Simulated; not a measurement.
Reactions of `O[SiH2]O[SiH](O)O`.

Computed with an electronic-structure code on PBE0-D4/def2-TZVP structures; ΔE is electronic, products minus reactants. CBS: MP2 limit from def2 TZ/QZ plus the TZ coupled-cluster correction, frozen cores. This one scheme is used for every species. Functionals use def2-TZVPP. B3LYP here is the variant with VWN-RPA as its local correlation; programs differ in this. def2 core potentials past Kr. For I, Sn outer-core shells are correlated without core-valence functions, which leaves a few kJ/mol of doubt a bond. Each species was taken in one conformer, which may not be the lowest.

```json
{"reaction": "`O[SiH2]O[SiH](O)O` + `O[SiH](F)O[SiH2]F` → `O[SiH](O)O[SiH](O)F` + `O[SiH2]O[SiH2]F`", "CCSD(T)/CBS(def2) (kJ/mol)": "0"}
{"reaction": "`O[SiH2]O[SiH](O)O` + `C[O][Sn][O]C` → `CO[SiH2]O[SiH](O)O` + `C[O][Sn][OH]`", "CCSD(T)/CBS(def2) (kJ/mol)": "-9"}
{"reaction": "`O[SiH2]O[SiH](O)O` + `O[SiH](O)S` → `O[SiH](O)S[SiH](O)O` + `O[SiH2]O`", "CCSD(T)/CBS(def2) (kJ/mol)": "?"}
{"reaction": "`O[SiH2]O[SiH](O)O` + `C=C[Si@@H](O)O[Si@@H](C)O` → `C=C[SiH](O)O[SiH2]O` + `C[SiH](O)O[SiH](O)O`", "CCSD(T)/CBS(def2) (kJ/mol)": "-2"}
{"reaction": "`O[SiH2]O[SiH](O)O` + `O[SiH](F)[SiH](Cl)Cl` → `O[SiH2][SiH](Cl)Cl` + `O[SiH](O)O[SiH](O)F`", "CCSD(T)/CBS(def2) (kJ/mol)": "-16"}
{"reaction": "`O[SiH2]O[SiH](O)O` + `COBF` → `CO[SiH](O)O[SiH2]O` + `OBF`", "CCSD(T)/CBS(def2) (kJ/mol)": "0"}
{"reaction": "`O[SiH2]O[SiH](O)O` + `O[Si](F)(F)F` → `O[SiH](O)O[Si](F)(F)F` + `O[SiH2]O`", "CCSD(T)/CBS(def2) (kJ/mol)": "?"}
{"reaction": "`O[SiH2]O[SiH](O)O` + HI → `O[SiH2]I` + `O[SiH](O)O`", "CCSD(T)/CBS(def2) (kJ/mol)": "38"}
{"reaction": "`O[SiH2]O[SiH](O)O` + CH₃NH₂ → `CN[SiH](O)O` + `O[SiH2]O`", "CCSD(T)/CBS(def2) (kJ/mol)": "66"}
{"reaction": "`O[SiH2]O[SiH](O)O` + `BN` → `BN[SiH2]O` + `O[SiH](O)O`", "CCSD(T)/CBS(def2) (kJ/mol)": "?"}
```

Task: Fill in the missing values. (Estimate.)

Result: The calculation gave: `O[SiH2]O[SiH](O)O` + `O[SiH](O)S` → `O[SiH](O)S[SiH](O)O` + `O[SiH2]O`: +55.4 kJ/mol; `O[SiH2]O[SiH](O)O` + `O[Si](F)(F)F` → `O[SiH](O)O[Si](F)(F)F` + `O[SiH2]O`: +0.4 kJ/mol; `O[SiH2]O[SiH](O)O` + `BN` → `BN[SiH2]O` + `O[SiH](O)O`: +73.3 kJ/mol.

Largest T1 diagnostic: 0.017, for `C[O][Sn][OH]`.

Wall-clock times of runs on species here (2 to 18 atoms): PBE0-D4/def2-TZVPP single point (27 runs), 0.35 to 16 s each on 2 to 4 threads, plus one NVIDIA H100 GPU for 9 of the runs; CCSD(T)/def2-TZVPP single point (27 runs), 0.8 s to 4.3 min each on 2 to 4 threads, plus one NVIDIA H100 GPU for 10 of the runs; PBE0-D4/def2-TZVP relaxation (27 runs), 2 s to 4.3 min each on 2 to 4 threads, plus one NVIDIA H100 GPU for 9 of the runs; PBE0-D4/def2-TZVP vibrational analysis (17 runs), 3.6 s to 2.5 min each on 2 to 4 threads, plus one NVIDIA H100 GPU for one of the runs. They ran on various AMD EPYC and Arm Neoverse processors (where recorded). Some hosts and some GPUs were shared with other jobs. The program was a development build.
